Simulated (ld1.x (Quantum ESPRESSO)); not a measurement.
# LDA (PZ) ultrasoft dataset for Pa, scalar-relativistic all-electron reference.

```
Element                 : protactinium
Generator               : ld1.x (Quantum ESPRESSO) 7.5
Type                    : ultrasoft
Functional              : LDA (PZ)
Relativity              : scalar-relativistic
Frozen core             : [Xe] 4f14
Valence charge          : 23
Reference configuration : 5d10 5f2 6s2 6p6 6d1 7s0 7p0 (charge +2)
Partial waves           : 6s (bound): rcut 1.90, rcutus 2.50 bohr; 7s (bound, empty): rcut 1.90, rcutus 2.50 bohr; 6p (bound): rcut 2.35, rcutus 2.55 bohr; 7p (bound, empty): rcut 2.35, rcutus 2.55 bohr; 5d (bound): rcut 1.20, rcutus 1.35 bohr; 6d (bound): rcut 1.20, rcutus 1.35 bohr; 5f (bound): rcut 1.50, rcutus 1.95 bohr; 5f channel at -0.1 Ry: rcut 1.50, rcutus 1.95 bohr
Local potential         : all-electron potential smoothed inside 1.15 bohr (lloc = -2)
Core correction         : none
Augmentation charge     : PSQ, inside the norm-conserving radii
```

All-electron outer shells of the reference configuration (LDA (PZ), scalar-relativistic, ld1.x):

```csv
shell,level (eV),outermost node (bohr),outermost maximum (bohr)
5s,-307.69,0.38,0.65
5p,-209.82,0.41,0.71
5d,-106.08,0.43,0.82
6s,-58.86,0.80,1.39
6p,-35.40,0.91,1.65
5f,-15.32,0.45,1.11
7s,-14.88,1.77,3.24
6d,-14.22,1.10,2.34
7p,-10.04,2.19,4.11
```

Calculated quality:

- Cutoffs needed: 100 Ry and 160 Ry (the cutoffs (Ry, on a coarse ladder) from which the occupation-weighted sum of valence levels, in a spherical-Bessel basis at the reference potential, stays within 10 and 1 mRy of its value at 400 Ry)
- Ghost test: ghost states, extra bound levels that the all-electron valence spectrum of the same l lacks: s at -653.0 eV, p at -38.8 eV; a true bound ghost makes a file unfit for plane-wave use (spherical-Bessel basis up to 400 Ry, 20 bohr box)
- Configuration tests: test run stopped at test 1 of 9 (negative rho)
- Lowest eigenvalue of the overlap operator: 0.00 (s channel)
- Density cutoff estimated by the generator: 320 Ry

Generation and tests took about 2.7 s on one core of a shared server CPU.
